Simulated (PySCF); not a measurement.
## Si 2p3/2 core levels and what the atom is bonded to

Gas-phase molecules, one conformer each, relaxed by PBE0-D3(BJ)/def2-SVP with no frequency check. Core levels by delta-SCF with SCAN, pcX-2 on the ionised atom and pcseg-1 elsewhere, spin-free X2C (2p3/2 is the spin-free 2p value less a third of a first-order spin-orbit splitting); energies from the vacuum level.

| structure (SMILES) | Si bonded to | mean electronegativity of these (Pauling) | Si 2p3/2 (eV) |
| --- | --- | --- | --- |
| [SiH3]N[Si](Cl)(Cl)[GeH3] | 1 N + 3 H | 2.41 | 107.54 |
| C[Si]([SiH3])(Cl)B[SiH3] | 1 B + 1 C + 1 Cl + 1 Si | 2.41 | 106.80 |
| C[Si](C)(C)Br | 1 Br + 3 C | 2.65 | 106.89 |
| C[Si](N[SiH3])(N[SiH3])N[SiH3] | 1 C + 3 N | 2.92 | 106.86 |
| C[Si](O)(Cl)Cl | 1 C + 2 Cl + 1 O | 3.08 | ? |
| F[Si](F)(O[SiH3])[O][GeH3] | 2 F + 2 O | 3.71 | 109.59 |

Q: Fit a straight line to the complete rows and predict the core level of Si in C[Si](O)(Cl)Cl, bonded to 1 C + 2 Cl + 1 O.

A: E = 102.292 + 1.859·χ (5 points, rms 0.57 eV, correlation 0.846). At 3.08 this gives 108.02 eV; the calculation itself gave 108.92 eV, so the fit is off by 0.90. One far point carries much of this line.

For scale, for C[Si](O)(Cl)Cl: the job took 22 s on 1 thread of Intel Xeon Platinum 8259CL (x86_64), shared host, peak memory 0.46 GiB, launched as `OMP_NUM_THREADS=1 python cluster_run.py task.json out`.
